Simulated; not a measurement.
Mc0.5+, 114.5 electrons, occupied as [Rn] 5f14 6d10 7s(up 1, down 0.5) 7p3 (fractional occupations, a model configuration).

Method: scalar-relativistic Kohn-Sham, SCAN, spin-polarised, spherical densities, finite nucleus; open shells are filled with parallel spins first (spin-orbit coupling, left out, can overturn this in heavy ions); meta-GGA in the generalised Kohn-Sham scheme; Fermi nuclear charge, rms radius 6.1 fm (estimated from 0.836 A^(1/3) + 0.57 fm); computed with a radial shooting solver on a logarithmic mesh with Libxc functionals.

Energy parts (hartree):
total: -50433.8615
kinetic: 68448.7989
electron-nucleus: -135899.6815
Hartree: 17736.1129
exchange-correlation: -719.0918

Orbitals (lengths in bohr, moments of r in powers of bohr; r(max) is where P^2 peaks; r(90%) holds 90 % of the orbital's charge):
| orbital | occ. | eigenvalue (hartree) | r(max) | <1/r> | <r^2> | r(90%) |
|---|---|---|---|---|---|---|
| 1s up | 1 | -7609.037 | 0.004875 | 201.3 | 0.0001275 | 0.0179 |
| 1s down | 1 | -7609.035 | 0.004875 | 201.3 | 0.0001275 | 0.0179 |
| 2s up | 1 | -1572.474 | 0.03244 | 47.52 | 0.001845 | 0.0621 |
| 2s down | 1 | -1572.473 | 0.03244 | 47.52 | 0.001845 | 0.0621 |
| 2p up | 3 | -1156.935 | 0.03068 | 32.57 | 0.001988 | 0.0662 |
| 2p down | 3 | -1156.934 | 0.03068 | 32.57 | 0.001988 | 0.0662 |
| 3s up | 1 | -425.2891 | 0.09451 | 16.77 | 0.01208 | 0.151 |
| 3s down | 1 | -425.2878 | 0.09451 | 16.77 | 0.01208 | 0.151 |
| 3p up | 3 | -314.6782 | 0.1041 | 12.77 | 0.01490 | 0.170 |
| 3p down | 3 | -314.6771 | 0.1041 | 12.77 | 0.01490 | 0.170 |
| 3d up | 5 | -251.1810 | 0.08667 | 11.41 | 0.01283 | 0.162 |
| 3d down | 5 | -251.1798 | 0.08667 | 11.41 | 0.01283 | 0.162 |
| 4s up | 1 | -123.8217 | 0.2100 | 7.294 | 0.05395 | 0.312 |
| 4s down | 1 | -123.8205 | 0.2100 | 7.294 | 0.05395 | 0.312 |
| 4p up | 3 | -88.05391 | 0.2373 | 5.830 | 0.06961 | 0.357 |
| 4p down | 3 | -88.05301 | 0.2373 | 5.830 | 0.06961 | 0.357 |
| 4d up | 5 | -63.82590 | 0.2404 | 5.192 | 0.07534 | 0.377 |
| 4d down | 5 | -63.82459 | 0.2404 | 5.192 | 0.07534 | 0.377 |
| 4f up | 7 | -41.89754 | 0.2025 | 4.816 | 0.06772 | 0.368 |
| 4f down | 7 | -41.89592 | 0.2025 | 4.816 | 0.06772 | 0.368 |
| 5s down | 1 | -33.28651 | 0.4174 | 3.453 | 0.2067 | 0.604 |
| 5s up | 1 | -33.28508 | 0.4174 | 3.454 | 0.2067 | 0.604 |
| 5p down | 3 | -21.35862 | 0.4821 | 2.795 | 0.2802 | 0.706 |
| 5p up | 3 | -21.35444 | 0.4820 | 2.796 | 0.2801 | 0.706 |
| 5d down | 5 | -12.41332 | 0.5283 | 2.397 | 0.3563 | 0.806 |
| 5d up | 5 | -12.41045 | 0.5283 | 2.398 | 0.3561 | 0.806 |
| 6s down | 1 | -6.63244 | 0.8195 | 1.593 | 0.8369 | 1.22 |
| 6s up | 1 | -6.61311 | 0.8192 | 1.598 | 0.8312 | 1.21 |
| 5f up | 7 | -4.30140 | 0.5756 | 1.975 | 0.4964 | 0.979 |
| 5f down | 7 | -4.29891 | 0.5755 | 1.975 | 0.4969 | 0.980 |
| 6p down | 3 | -3.35347 | 0.9972 | 1.218 | 1.304 | 1.53 |
| 6p up | 3 | -3.32050 | 0.9946 | 1.221 | 1.301 | 1.53 |
| 6d up | 5 | -0.97163 | 1.253 | 0.8763 | 2.493 | 2.18 |
| 6d down | 5 | -0.97120 | 1.240 | 0.8931 | 2.374 | 2.12 |
| 7s up | 1 | -0.86256 | 1.822 | 0.6144 | 4.910 | 3.03 |
| 7s down | 0.5 | -0.79605 | 1.810 | 0.6460 | 4.509 | 2.87 |
| 7p up | 3 | -0.33007 | 2.542 | 0.4152 | 10.07 | 4.36 |

The highest occupied level is 7p up at -8.982 eV. The spin density at the nucleus is 1503 e/bohr^3 (1s 1, 2s 5, 3s 8, 4s 7, 5s 29, 6s 122, 7s 1330). Summed over all electrons, <r^2> = 86.28 bohr^2, which gives a Langevin (diamagnetic) susceptibility term of -68.3 x 10^-6 cm^3/mol. Spin moment in Bohr magnetons: 3.5. The electron density at the nucleus is 5.382e+07 e/bohr^3 (large components only). The density falls to 0.001 e/bohr^3 at r = 4.67 bohr.

Empty levels of this run are not shown, since the potential may be unsettled where no density lies.

The run behind this took 0.69 s (wall time) on one thread (processor not recorded).
